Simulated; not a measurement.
**Which method gave which barrier?**

Saddle point of C₂H₈MgO, singlet (C₂H₆Mg ([CH3][Mg][CH3]) + H₂O → CH₄MgO ([CH3][Mg][OH]) + CH₄; bonds formed: C2–H4; dative contacts that become bonds: Mg1–O5; bonds broken: Mg1–C2, H4–O5), PBE0-D4/def2-TZVP structure:

Mg1  (-0.238, -0.132, -0.336)
C2  (0.740, 0.899, 1.389)
C3  (-0.564, -2.063, -1.039)
H4  (0.057, 1.660, 0.225)
O5  (-0.574, 1.765, -0.718)
H6  (1.732, 0.437, 1.302)
H7  (0.924, 1.895, 1.809)
H8  (0.202, 0.358, 2.179)
H9  (-0.755, -2.082, -2.117)
H10  (-1.429, -2.530, -0.556)
H11  (0.293, -2.718, -0.852)
H12  (-0.388, 2.512, -1.287)
(Å)

Program: an electronic-structure code. Basis: def2-TZVPP, with def2-QZVPP for the basis limit. Cores are frozen in the correlated methods. The outer core shell of Li, Na, Mg and K is correlated. The def2 sets are not built for correlating such inner shells, so the correlated values are less sure here. Extrapolation: Hartree–Fock as exp(−7.88 √X), correlation as X^−2.97. Four methods, as single points on the PBE0-D4 structures, gave these electronic barriers from the start structure: 17.8, 28.1, 40.3, 76.8 kJ/mol.

The methods were, in alphabetical order, CCSD(T), HF, PBE-D4, PBE0-D4. Which gave which? (Judge from chemistry; the calculation decides.)

Computed: PBE-D4 17.8; PBE0-D4 28.1; CCSD(T) 40.3; HF 76.8 kJ/mol. For comparison, CCSD(T) at an estimated basis limit (MP2 extrapolated from triple and quadruple zeta, plus CCSD(T) − MP2 in triple zeta) gives 36.5 kJ/mol.

No T1 diagnostic of these runs exceeds 0.011.

Labels in which every atom is bracketed show which atoms are joined, not bond orders.

For scale, one of the runs: CCSD(T)/def2-TZVPP, 237 basis functions, launched by `dft run in.yaml --threads 4 --pin off --events-out ev --progress --plain --max-ram 9574MiB`. The run took 74 s on 4 CPU threads of an Intel Xeon Platinum 8375C (shared host), with 4.9 GiB of host memory at its peak.
